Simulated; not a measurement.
Consider the substitution at a C–B bond: `BC1C[SiH2][SiH2]1` + NH₃ → `NC1C[SiH2][SiH2]1` + BH₃.

Gas-phase electronic energies from the program, PBE0-D4/def2-TZVP geometries. CBS: MP2 limit from def2 TZ/QZ plus the TZ coupled-cluster correction, frozen cores. This one scheme is used for every species. Functionals use def2-TZVPP. Each species was taken in one conformer, which may not be the lowest.

```csv
level,ΔE (kJ/mol)
r2SCAN-D4,95.1
HF/def2-TZVPP,52.0
```

Question: What does CCSD(T)/CBS give? (An estimate is asked.)

Answer: Computed: +91.1 kJ/mol. The listed levels differ from it by 4.0, -39.1 kJ/mol.

Largest T1 diagnostic among the species: 0.012.

In def2-TZVPP, CCSD(T) changes the Hartree–Fock value by +34.8 kJ/mol (the triples alone add +4.8 kJ/mol) and MP2 changes it by +43.1 kJ/mol.

CCSD(T)/CBS has its own doubt, a few kJ/mol and more with outer-core shells, so smaller differences from it don't rank the levels.

Wall-clock times of runs on species here: CCSD(T)/def2-TZVPP single point (4 runs), 0.85 s to 14 min each. They ran on 2 to 4 threads of various AMD EPYC and Arm Neoverse processors (where recorded). Some shared hosts; development build.
